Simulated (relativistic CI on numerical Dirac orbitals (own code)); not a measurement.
Level scheme of Th LXII

Calculated at this level of theory: Dirac-Coulomb-Breit CI, KLI orbitals optimised for each configuration, model QED, unscaled Slater integrals (own radial code, finite nucleus).

CI space (outside the closed core [Ar]): 3d10 4s, 3d10 4p, 3d10 4d, 3d10 4f, 3d10 5s, 3d10 5p, 3d10 5d, 3d10 5f, 3d10 5g, 3d9 4p2, 3d10 6s, 3d9 4s2, 3d8 4s 4p2, 3d10 6p, 3d9 4p 4d, 3d10 6d. Levels of other configurations are missing.

```tsv
No.	Configuration	Term	J	E (Ry)	%	Next component (%)	Landé g
41	3d9 4p 4d	4P°	1/2	241.630	59	19 4D°	1.843
42	3d9 4p 4d	4D°	3/2	241.898	36	21 4P°	1.158
43	3d9 4p 4d	2H°	9/2	242.007	40	27 4H°	0.988
44	3d9 4p 4d	4F°	5/2	242.226	32	19 2D°	1.049
45	3d9 4p 4d	4G°	7/2	242.293	28	24 2G°	1.013
46	3d9 4p 4d	2P°	3/2	243.670	32	25 4P°	1.365
47	3d9 4p 4d	2F°	7/2	243.773	36	24 2G°	1.074
48	3d9 4p 4d	2D°	5/2	244.036	31	18 2F°	1.152
49	3d9 4p 4d	2P°	1/2	247.147	48	25 4P°	1.330
50	3d9 4p 4d	4F°	9/2	247.161	58	21 4G°	1.237
51	3d9 4p 4d	2D°	3/2	247.211	51	20 2P°	0.988
52	3d9 4p 4d	2H°	11/2	247.411	40	34 4H°	1.140
53	3d9 4p 4d	2D°	5/2	247.609	31	26 4P°	1.247
54	3d9 4p 4d	2F°	7/2	247.720	31	30 4D°	1.185
55	3d9 4p 4d	2P°	3/2	247.780	29	29 2D°	1.278
56	3d9 4p 4d	2F°	7/2	247.814	28	28 4D°	1.175
57	3d9 4p 4d	2F°	5/2	247.892	38	27 2D°	1.084
58	3d9 4p 4d	2G°	9/2	247.963	36	28 4G°	1.131
59	3d9 4p2(3P)	4F	9/2	249.432	66	34 2G	1.244
60	3d9 4p2(1D)	2F	7/2	249.441	53	37 4D	1.235
61	3d9 4p2(3P)	2P	1/2	249.572	69	20 2S	0.977
62	3d9 4p2(3P)	2D	5/2	249.806	63	17 4D	1.231
63	3d9 4p2(3P)	2P	3/2	249.870	48	33 2D	1.205
64	3d9 4p 4d	4D°	1/2	250.023	46	35 2P°	0.651
65	3d9 4p2(1S)	2D	5/2	250.697	65	14 2F	1.185
66	3d9 4p 4d	4H°	7/2	254.318	60	31 2G°	0.762
67	3d9 4p 4d	2D°	3/2	254.665	44	38 4F°	0.758
68	3d9 4p 4d	4G°	5/2	254.994	46	39 2F°	0.767
69	3d9 4p 4d	2P°	1/2	255.549	50	28 4D°	0.838
70	3d9 4p 4d	2F°	5/2	256.321	40	38 4G°	0.792
```

Energies count from the lowest computed level; ° marks odd parity. Percentages are summed over parent terms; the parents shown are those of the largest component, closed shells are left out there.

The mean weight of the leading LS term, summed over parents, in these 30 levels is 44 %, and that of the leading jj configuration (from the same eigenvectors) 99 %, so jj coupling describes them better and the LS labels are nominal.

At this charge energies of transitions that change n are usually good to better than 1 %, and those within a shell (Δn = 0) to a few per cent.

LS names give the leading component of a level, which can be under half, so a name can repeat, a term be missing and a line seem to break the LS rules.

Run time: the calculation behind this needed 0.59 s of wall time on one thread (processor not recorded).
